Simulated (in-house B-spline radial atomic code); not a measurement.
# Binding energies in Ac+

NIST's tabulated ground configuration is [Rn] 7s2; each binding energy is the energy of the ion with one electron taken from that subshell, relaxed, less that of the parent. All numbers are computed (Dirac-Kohn-Sham PBE, spherical fractional occupations; Fermi nucleus of rms radius 5.66974 fm) with an all-electron radial atomic-structure program (B-spline basis), not measured. Energies include first-order Breit, QED and recoil terms.

```json
{"subshell": "1s", "X-ray name": "K", "binding energy (eV)": "106914", "-ε (eV)": "106764.0", "relaxation (eV)": "-732.9"}
{"subshell": "2s", "X-ray name": "L1", "binding energy (eV)": "19748.6", "-ε (eV)": "19696.1", "relaxation (eV)": "-139.6"}
{"subshell": "2p1/2", "X-ray name": "L2", "binding energy (eV)": "19084.9", "-ε (eV)": "18987.3", "relaxation (eV)": "-182.6"}
{"subshell": "2p3/2", "X-ray name": "L3", "binding energy (eV)": "15833", "-ε (eV)": "15737.8", "relaxation (eV)": "-144.6"}
{"subshell": "3s", "X-ray name": "M1", "binding energy (eV)": "4940.4", "-ε (eV)": "4916.0", "relaxation (eV)": "-42.9"}
{"subshell": "3p1/2", "X-ray name": "M2", "binding energy (eV)": "4619.6", "-ε (eV)": "4590.6", "relaxation (eV)": "-46.5"}
{"subshell": "3p3/2", "X-ray name": "M3", "binding energy (eV)": "3879.4", "-ε (eV)": "3848.6", "relaxation (eV)": "-40.4"}
{"subshell": "3d3/2", "X-ray name": "M4", "binding energy (eV)": "3363.5", "-ε (eV)": "3321.3", "relaxation (eV)": "-48.8"}
{"subshell": "3d5/2", "X-ray name": "M5", "binding energy (eV)": "3210.5", "-ε (eV)": "3168.2", "relaxation (eV)": "-46.7"}
{"subshell": "4s", "X-ray name": "N1", "binding energy (eV)": "1242", "-ε (eV)": "1226.5", "relaxation (eV)": "-19.9"}
{"subshell": "4p1/2", "X-ray name": "N2", "binding energy (eV)": "1096.8", "-ε (eV)": "1080.7", "relaxation (eV)": "-19.9"}
{"subshell": "4p3/2", "X-ray name": "N3", "binding energy (eV)": "907.2", "-ε (eV)": "890.7", "relaxation (eV)": "-18.3"}
{"subshell": "4d3/2", "X-ray name": "N4", "binding energy (eV)": "672.7", "-ε (eV)": "655.2", "relaxation (eV)": "-18.4"}
{"subshell": "4d5/2", "X-ray name": "N5", "binding energy (eV)": "637.6", "-ε (eV)": "620.0", "relaxation (eV)": "-17.9"}
{"subshell": "4f5/2", "X-ray name": "N6", "binding energy (eV)": "330.2", "-ε (eV)": "311.5", "relaxation (eV)": "-18.4"}
{"subshell": "4f7/2", "X-ray name": "N7", "binding energy (eV)": "321.3", "-ε (eV)": "302.6", "relaxation (eV)": "-18.1"}
{"subshell": "5s", "X-ray name": "O1", "binding energy (eV)": "278", "-ε (eV)": "268.4", "relaxation (eV)": "-10.5"}
{"subshell": "5p1/2", "X-ray name": "O2", "binding energy (eV)": "222.9", "-ε (eV)": "213.4", "relaxation (eV)": "-10.2"}
{"subshell": "5p3/2", "X-ray name": "O3", "binding energy (eV)": "180", "-ε (eV)": "170.8", "relaxation (eV)": "-9.4"}
{"subshell": "5d3/2", "X-ray name": "O4", "binding energy (eV)": "99.01", "-ε (eV)": "90.50", "relaxation (eV)": "-8.49"}
{"subshell": "5d5/2", "X-ray name": "O5", "binding energy (eV)": "92.73", "-ε (eV)": "84.33", "relaxation (eV)": "-8.29"}
{"subshell": "6s", "X-ray name": "P1", "binding energy (eV)": "52.91", "-ε (eV)": "47.35", "relaxation (eV)": "-5.69"}
{"subshell": "6p1/2", "X-ray name": "P2", "binding energy (eV)": "37.19", "-ε (eV)": "32.04", "relaxation (eV)": "-5.22"}
{"subshell": "6p3/2", "X-ray name": "P3", "binding energy (eV)": "29.99", "-ε (eV)": "25.22", "relaxation (eV)": "-4.77"}
{"subshell": "7s", "X-ray name": "-", "binding energy (eV)": "11.89", "-ε (eV)": "9.25", "relaxation (eV)": "-2.66"}
```

Relaxation = -ε minus the binding energy without Breit, QED and recoil terms. With a density functional, K lines can miss by some tenths of a per cent, more in light atoms. For a density functional the relaxation so defined is negative, because -ε of a Kohn-Sham level is smaller than the binding energy.

Emission lines follow as differences of binding energies, with λ = 12398.42 eV·Å / E:

```
 line          holes  energy (eV)  wavelength (Å)
 K-L3     1s → 2p3/2      91080.8         0.13613
 K-L2     1s → 2p1/2      87828.9         0.14117
 K-M3     1s → 3p3/2     103034.4         0.12033
L3-M5  2p3/2 → 3d5/2      12622.5         0.98225
L2-M4  2p1/2 → 3d3/2      15721.4         0.78863
L1-M3     2s → 3p3/2      15869.2         0.78129
L3-M1     2p3/2 → 3s      10892.6          1.1382
L2-N4  2p1/2 → 4d3/2      18412.2         0.67338
M5-N7  3d5/2 → 4f7/2       2889.2          4.2913
M4-N6  3d3/2 → 4f5/2       3033.3          4.0874
```

(1) What screening constant σ does Moseley's law, E = (3/4)·13.6057 eV·(Z - σ)², need for K-L3?

Moseley's non-relativistic formula needs a falling, then negative, screening constant for heavy elements, because relativity binds the 1s electron more strongly than the formula allows.

(2) What does it cost to remove both a 3d3/2 and a 5d3/2 electron?

(3) What does it cost to remove both a 3d3/2 and a 4f5/2 electron?

(4) What does it cost to remove both a 4s and a 5p1/2 electron?

## Answers

(1) σ = -5.48.

(2) 3483.9 eV, which is 21.39 eV more than the two single binding energies together.

(3) 3738.5 eV, which is 44.78 eV more than the two single binding energies together.

(4) 1489.4 eV, which is 24.5 eV more than the two single binding energies together.

Timing: 39 timed runs behind this needed 1.4 to 1.9 s of wall time each (median 1.4 s), on one thread (processor not recorded).
